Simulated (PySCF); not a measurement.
C4H5, doublet, geometry from GFN2-xTB; M06/def2-SVP (PySCF).

Starting point, a job that works:

Input for PySCF:
```python
from pyscf import gto, scf, dft

mol = gto.Mole()
mol.atom = '''
    C    -0.011048    1.152992    0.292681
    C     0.006069   -1.071617    0.362843
    C     0.777923    0.051757   -0.247030
    C    -0.775309    0.039481   -0.257303
    H    -0.016569    2.162854   -0.079261
    H    -0.000459   -1.149501    1.442906
    H     0.016990   -2.032726   -0.139902
    H     1.484404    0.003521   -1.055676
    H    -1.470182   -0.019829   -1.075216
'''
mol.basis = 'def2-svp'
mol.charge = 0
mol.spin = 1
mol.verbose = 4
mol.build()

mf = dft.UKS(mol)
mf.xc = 'm06'
mf.kernel()
mf.analyze()
```

It converges to -155.04627 Eh.

Edit:
```diff
 mol.atom = '''
-    C    -0.011048    1.152992    0.292681
-    C     0.006069   -1.071617    0.362843
-    C     0.777923    0.051757   -0.247030
-    C    -0.775309    0.039481   -0.257303
-    H    -0.016569    2.162854   -0.079261
-    H    -0.000459   -1.149501    1.442906
-    H     0.016990   -2.032726   -0.139902
-    H     1.484404    0.003521   -1.055676
-    H    -1.470182   -0.019829   -1.075216
+C    -0.01104778    1.15299217    0.29268087
+C     0.00606920   -1.07161673    0.36284337
+C     0.77792320    0.05175663   -0.24703001
+C    -0.77530873    0.03948149   -0.25730269
+H    -0.01656875    2.16285392   -0.07926104
+H     0.01698984   -2.03272552   -0.13990186
+H     1.48440418    0.00352078   -1.05567554
+H    -1.47018212   -0.01982922   -1.07521641
 '''
```

Question: What does the program do after this edit?

Answer: The line of atom 6 (H) was lost. The program stops before any SCF cycle: `RuntimeError: Electron number 28 and spin 1 are not consistent`.

Edit:
```diff
 mf = dft.UKS(mol)
-mf.xc = 'm06'
+mf.xc_code = 'm06'
 mf.kernel()
```

Question: What does the program do after this edit?

Answer: The functional was set on a name that is no attribute, so the default LDA ran. The run ends without an error, but with the wrong result: -153.71578 Eh against -155.04627 Eh for the correct input (834.9 kcal/mol). Signs: functional in use LDA,VWN in place of m06.

Edit:
```diff
 mf.xc = 'm06'
+mf.disp = 'd3-bj'
 mf.kernel()
```

Question: Predict the outcome of the edited job.

Answer: The dispersion key is misspelt. The program stops before any SCF cycle: `ValueError: Unknown dispersion version d3-bj.`.

Edit:
```diff
 mol.spin = 1
+mol.unit = 'Bohr'
 mol.build()
```

Question: What does the program do after this edit?

Answer: unit='Bohr' was typed over coordinates in ångström. The run ends without an error, but with the wrong result: -146.56129 Eh against -155.04627 Eh for the correct input (8.48 Eh). Signs: nuclear repulsion 205.79 Eh in place of 108.90 Eh.
